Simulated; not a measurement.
Neutral hassium, 108 electrons, occupied as [Rn] 5f14 6d6 7s2. All-electron calculation, scalar-relativistic Kohn-Sham, PBEsol, spin-polarised, spherical densities, point nucleus; open shells are filled with parallel spins first (spin-orbit coupling, left out, can overturn this in heavy ions). Program: a radial shooting solver on a logarithmic mesh with Libxc functionals.

Local quantities along the radius. ELF = 1/(1 + alpha^2) is the electron localisation function; alpha = (tau - tau_W)/tau_unif compares the Pauli kinetic energy density with that of the uniform gas (summed over spins); r v_xc is r times the local exchange-correlation potential of spin up (hartree bohr); s = |grad rho|/(2 (3 pi^2)^(1/3) rho^(4/3)) is the reduced gradient. tau is taken from the large components.

r (bohr),ELF,alpha,r v_xc,s
0.0004656,1.000,0.01053,-0.1348,1.455
0.0006361,1.000,0.01277,-0.1525,1.221
0.0008759,1.000,0.01600,-0.1769,1.039
0.001197,1.000,0.02066,-0.2077,0.9083
0.001635,0.999,0.02795,-0.2454,0.8159
0.002251,0.998,0.04064,-0.2907,0.7562
0.003076,0.996,0.06357,-0.3395,0.7293
0.004202,0.988,0.1103,-0.3895,0.7317
0.00574,0.955,0.2158,-0.4351,0.7591
0.007905,0.813,0.4803,-0.4712,0.7890
0.0108,0.493,1.014,-0.4959,0.7364
0.01475,0.332,1.417,-0.5348,0.5054
0.02032,0.503,0.9936,-0.6479,0.2972
0.02776,0.730,0.6083,-0.7889,0.3205
0.03792,0.701,0.6532,-0.8746,0.4432
0.05222,0.396,1.234,-0.8894,0.4349
0.07135,0.451,1.102,-1.015,0.2049
0.09747,0.695,0.6618,-1.214,0.2852
0.1332,0.464,1.076,-1.208,0.4228
0.1834,0.435,1.139,-1.306,0.1696
0.2505,0.706,0.6450,-1.516,0.3101
0.3422,0.393,1.243,-1.338,0.5238
0.4713,0.480,1.041,-1.388,0.2085
0.6439,0.622,0.7788,-1.502,0.3671
0.8797,0.463,1.077,-1.375,0.4884
1.211,0.503,0.9939,-1.298,0.5550
1.655,0.469,1.064,-1.206,0.6929
2.261,0.437,1.135,-1.089,0.8052
3.089,0.431,1.148,-0.9191,1.178
4.254,0.218,1.895,-0.6175,2.290
5.811,0.029,5.763,-0.4051,5.324
7.939,0.001,34.87,-0.2101,16.27

On this mesh the ELF has minima near r = 0.015, 0.061, 0.16, 0.40 bohr, which separate the shells, and maxima near 0.033 (0.75), 0.097 (0.70), 0.25 (0.71), 0.55 (0.63), 1.4 (0.51), 2.7 (0.45).

Run time: the run behind this needed 0.55 s of wall time on one thread (processor not recorded).
